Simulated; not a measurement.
Problem. The mean radii <r> (bohr) of the occupied orbitals of an atom or ion are listed with their occupations. All-electron calculation, Dirac Kohn-Sham, BLYP, spin-unpolarised, spherical densities, finite nucleus; Fermi nuclear charge, rms radius of each element as measured or else 0.836 A^(1/3) + 0.57 fm. Program: a radial shooting solver on a logarithmic mesh with Libxc functionals.

| orbital | occ. | <r> |
|---|---|---|
| 1s1/2 | 2 | 0.01106 |
| 2s1/2 | 2 | 0.04547 |
| 2p1/2 | 2 | 0.03592 |
| 2p3/2 | 4 | 0.04809 |
| 3s1/2 | 2 | 0.1195 |
| 3p1/2 | 2 | 0.1111 |
| 3p3/2 | 4 | 0.1328 |
| 3d3/2 | 4 | 0.1136 |
| 3d5/2 | 6 | 0.1197 |
| 4s1/2 | 2 | 0.2570 |
| 4p1/2 | 2 | 0.2531 |
| 4p3/2 | 4 | 0.2937 |
| 4d3/2 | 4 | 0.2862 |
| 4d5/2 | 6 | 0.2974 |
| 4f5/2 | 6 | 0.2781 |
| 4f7/2 | 8 | 0.2835 |
| 5s1/2 | 2 | 0.5161 |
| 5p1/2 | 2 | 0.5283 |
| 5p3/2 | 4 | 0.6119 |
| 5d3/2 | 4 | 0.6598 |
| 5d5/2 | 6 | 0.6872 |
| 6s1/2 | 2 | 1.114 |
| 6p1/2 | 2 | 1.220 |
| 6p3/2 | 4 | 1.487 |
| 5f5/2 | 6 | 0.8885 |
| 5f7/2 | 8 | 0.9152 |
| 7s1/2 | 2 | 2.928 |
| 6d3/2 | 2 | 2.223 |

Name the element and its charge. Open shells, if any, fill j = l - 1/2 first.

Solution. Z = 105, dubnium, charge +1: Db+ in [Rn] 5f14 6d2 7s2. The 1s radius gives Z: for a bare nucleus <r> = (2 gamma + 1)/(2Z) with gamma = sqrt(1 - (Z/c)^2), 0.01088 bohr for Z = 105, and screening makes it slightly larger (0.01106 here). The occupations add up to 104, and the charge is Z minus that.

Cost: the run behind this took 0.18 s (wall time) on one thread (processor not recorded).
